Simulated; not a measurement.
Species: Hs VII. Configuration: [Rn] 5f14 6d2. Calculated with a radial shooting solver on a logarithmic mesh with Libxc functionals: scalar-relativistic Kohn-Sham, PBEsol, spin-polarised, spherical densities, finite nucleus; open shells are filled with parallel spins first (spin-orbit coupling, left out, can overturn this in heavy ions); Fermi nuclear charge, rms radius 5.97 fm (estimated from 0.836 A^(1/3) + 0.57 fm).

Normalised radial functions P(r) = r R(r), r in bohr:

r            6s up  6p down
0.0006303   0.1013   0.0025
0.0008542   0.1187   0.0040
0.001158    0.1371   0.0063
0.001569    0.1551   0.0101
0.002126    0.1708   0.0159
0.002859    0.1805   0.0246
0.003874    0.1797   0.0382
0.005251    0.1614   0.0584
0.007117    0.1180   0.0869
0.009645    0.0439   0.1245
0.01307    -0.0589   0.1685
0.01772    -0.1719   0.2086
0.02401    -0.2514   0.2229
0.03254    -0.2330   0.1783
0.0441     -0.0686   0.0478
0.05929     0.1890  -0.1429
0.08035     0.3598  -0.2930
0.1089      0.1916  -0.2222
0.1476     -0.2696   0.1137
0.2        -0.4839   0.4067
0.2711      0.0017   0.2078
0.3674      0.6471  -0.3796
0.4979      0.4059  -0.5622
0.6748     -0.6107   0.0758
0.9145     -1.2121   0.8766
1.239      -0.9433   1.0641
1.666      -0.4059   0.6887
2.258      -0.0892   0.2499
3.061      -0.0087   0.0465
4.148      -0.0003   0.0036
5.622      0.0000   0.0001

6s up: eigenvalue -177.22 eV, 5 radial nodes at r = 0.0111, 0.0480, 0.125, 0.271, 0.567 bohr, <r> = 1.02 bohr, 90 % of the charge inside 1.43 bohr. 6p down: eigenvalue -116.97 eV, 4 radial nodes at r = 0.0478, 0.135, 0.304, 0.657 bohr, <r> = 1.25 bohr, 90 % of the charge inside 1.77 bohr.

Run time: the run behind this took 0.48 s on one thread (processor not recorded).
